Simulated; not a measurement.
Species: Br2+. Configuration: [Ar] 3d9.5 4s2 4p3 4d0.5 (fractional occupations, a model configuration). Calculated with a radial shooting solver on a logarithmic mesh with Libxc functionals: non-relativistic Kohn-Sham, PBE, spin-polarised, spherical densities, point nucleus; open shells are filled with parallel spins first.

Radial electron density D(r) = 4 pi r^2 rho(r):

| r (bohr) | D(r) (e/bohr) | spin D(r) |
|---|---|---|
| 0.001906 | 1.183 | -0.0000412 |
| 0.002201 | 1.545 | -0.0000535 |
| 0.002542 | 2.012 | -0.0000689 |
| 0.002936 | 2.611 | -0.0000880 |
| 0.003391 | 3.373 | -0.000111 |
| 0.003916 | 4.337 | -0.000139 |
| 0.004522 | 5.544 | -0.000170 |
| 0.005223 | 7.041 | -0.000204 |
| 0.006032 | 8.875 | -0.000235 |
| 0.00691 | 10.95 | -0.000254 |
| 0.007981 | 13.56 | -0.000250 |
| 0.009217 | 16.59 | -0.000194 |
| 0.01064 | 20.03 | -0.0000421 |
| 0.01229 | 23.83 | 0.000278 |
| 0.0142 | 27.85 | 0.000880 |
| 0.0164 | 31.91 | 0.00194 |
| 0.01894 | 35.75 | 0.00373 |
| 0.02187 | 39.05 | 0.00662 |
| 0.02526 | 41.47 | 0.0111 |
| 0.02917 | 42.72 | 0.0180 |
| 0.03368 | 42.64 | 0.0280 |
| 0.0389 | 41.34 | 0.0422 |
| 0.04493 | 39.21 | 0.0613 |
| 0.05189 | 36.95 | 0.0856 |
| 0.05992 | 35.49 | 0.115 |
| 0.0692 | 35.67 | 0.147 |
| 0.07992 | 37.93 | 0.179 |
| 0.0923 | 41.99 | 0.204 |
| 0.1066 | 46.69 | 0.220 |
| 0.1231 | 50.28 | 0.223 |
| 0.141 | 51.08 | 0.221 |
| 0.1629 | 48.31 | 0.230 |
| 0.1881 | 42.38 | 0.279 |
| 0.2172 | 35.32 | 0.400 |
| 0.2509 | 29.86 | 0.611 |
| 0.2898 | 27.94 | 0.891 |
| 0.3346 | 29.61 | 1.17 |
| 0.3865 | 32.80 | 1.35 |
| 0.4463 | 34.61 | 1.34 |
| 0.5154 | 32.97 | 1.13 |
| 0.5953 | 27.79 | 0.791 |
| 0.6875 | 20.70 | 0.510 |
| 0.794 | 13.90 | 0.456 |
| 0.9169 | 8.942 | 0.708 |
| 1.059 | 6.184 | 1.21 |
| 1.223 | 5.022 | 1.79 |
| 1.412 | 4.515 | 2.21 |
| 1.631 | 3.959 | 2.30 |
| 1.884 | 3.122 | 2.02 |
| 2.176 | 2.143 | 1.50 |
| 2.512 | 1.270 | 0.961 |
| 2.879 | 0.6825 | 0.553 |
| 3.324 | 0.3169 | 0.276 |
| 3.839 | 0.1359 | 0.126 |
| 4.434 | 0.05500 | 0.0532 |
| 5.121 | 0.02062 | 0.0204 |
| 5.914 | 0.006747 | 0.00673 |
| 6.83 | 0.001790 | 0.00179 |
| 7.887 | 0.0003613 | 0.000361 |

D(r) has 3 maxima, at r = 0.0311, 0.137, 0.450 bohr, and minima at 0.0639, 0.290 bohr, inside which lie 2.09, 11.08 electrons.

The run behind this took 0.2 s of wall time on one thread (processor not recorded).
